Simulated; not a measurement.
The numbers below are computed, except where a source is named.
Removal energies from the actinium ion Ac7+, [Hg] 6p(1/2: 2, 3/2: 0), by Delta-SCF beside the eigenvalue of the level emptied. Code: a radial shooting solver on a logarithmic mesh with Libxc functionals. Model: Dirac Kohn-Sham, relativistic LDA (MacDonald-Vosko exchange, VWN5 correlation), spin-unpolarised, spherical densities, finite nucleus; Fermi nuclear charge, rms radius of each element as measured or else 0.836 A^(1/3) + 0.57 fm. Sub-shells are occupied by j as written (lower j first in brackets).

6p1/2: final configuration [Hg] 6p(1/2: 1, 3/2: 0); Delta-SCF (eV) 101.84; -eigenvalue (eV) 95.045
6s1/2: final configuration [Xe] 4f14 5d10 6s1 6p(1/2: 2, 3/2: 0); Delta-SCF (eV) 119.46; -eigenvalue (eV) 112.12
5d5/2: final configuration [Xe] 4f14 5d(3/2: 4, 5/2: 5) 6s2 6p(1/2: 2, 3/2: 0); Delta-SCF (eV) 164.52; -eigenvalue (eV) 153.92
5d3/2: final configuration [Xe] 4f14 5d(3/2: 3, 5/2: 6) 6s2 6p(1/2: 2, 3/2: 0); Delta-SCF (eV) 171.07; -eigenvalue (eV) 160.25

Cost: 5 timed runs behind this took 0.15 to 0.16 s of wall time each (median 0.16 s), on one thread (processor not recorded).
